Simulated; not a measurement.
Reactions of C₂H₉InSi, SMILES `C[CH]([SiH3])[InH2]`.

Computed with an electronic-structure code on PBE0-D4/def2-TZVP structures; ΔE is electronic, products minus reactants. CBS: MP2 limit from def2 TZ/QZ plus the TZ coupled-cluster correction, frozen cores. This one scheme is used for every species. Functionals use def2-TZVPP. Elements past krypton have def2 core potentials. For In, Sn outer-core shells are correlated without core-valence functions, which leaves a few kJ/mol of doubt a bond. Each species was taken in one conformer, which may not be the lowest.

| reaction | ωB97X-V (kJ/mol) | ωB97M-V (kJ/mol) | PBE-D4 (kJ/mol) | r2SCAN-D4 (kJ/mol) | CCSD(T)/CBS(def2) (kJ/mol) |
| --- | --- | --- | --- | --- | --- |
| `C[CH]([SiH3])[InH2]` → `[CH3][In]([CH3])[SiH3]` | -60 | -61 | -71 | -67 | -65 |
| `C[CH]([SiH3])[InH2]` + CH₃SH → `C[S][InH2]` + `CC[SiH3]` | -113 | -112 | -115 | -119 | -109 |
| `C[CH]([SiH3])[InH2]` + `NB(O)F` → `NB(F)O[SiH3]` + `C[CH2][InH2]` | -89 | -88 | -75 | -87 | -84 |
| `C[CH]([SiH3])[InH2]` + HCl → `CC([SiH3])Cl` + `[InH3]` | 35 | 38 | 40 | 39 | 52 |
| `C[CH]([SiH3])[InH2]` + `CC(F)C=N` → `CC([SiH3])C=N` + `C[CH](F)[InH2]` | 34 | 35 | 29 | 34 | 40 |
| `C[CH]([SiH3])[InH2]` + `CCO` → `CC[O][InH2]` + `CC[SiH3]` | -56 | -52 | -54 | -59 | -51 |
| `C[CH]([SiH3])[InH2]` + NH₃ → `[NH2][InH2]` + `CC[SiH3]` | -43 | -40 | -38 | -42 | -35 |
| `C[CH]([SiH3])[InH2]` → `[SiH3]C[CH2][InH2]` | 6 | 4 | 5 | 5 | 6 |
| `C[CH]([SiH3])[InH2]` → `C[CH2][InH2]` + `[SiH2]` | 250 | 236 | 244 | 261 | 246 |
| `C[CH]([SiH3])[InH2]` + `[OH][SnH]([Cl])[Cl]` → `C[O][SnH]([Cl])[Cl]` + `[SiH3][CH2][InH2]` | 31 | 34 | 35 | 33 | 38 |

Largest T1 diagnostic: 0.016, for `CC[O][InH2]`.

Wall-clock times of runs on species here (2 to 14 atoms): PBE-D4/def2-TZVPP single point (23 runs), 0.25 to 5.5 s each; wB97X-V/def2-TZVPP single point (23 runs), 0.6 to 17 s each; wB97M-V/def2-TZVPP single point (23 runs), 0.8 to 24 s each; PBE0-D4/def2-TZVP vibrational analysis (20 runs), 0.9 s to 5.3 min each. They ran on 2 to 4 threads of various AMD EPYC, Arm Neoverse and Intel Xeon processors (where recorded). Some hosts were shared, and the program was a development build.
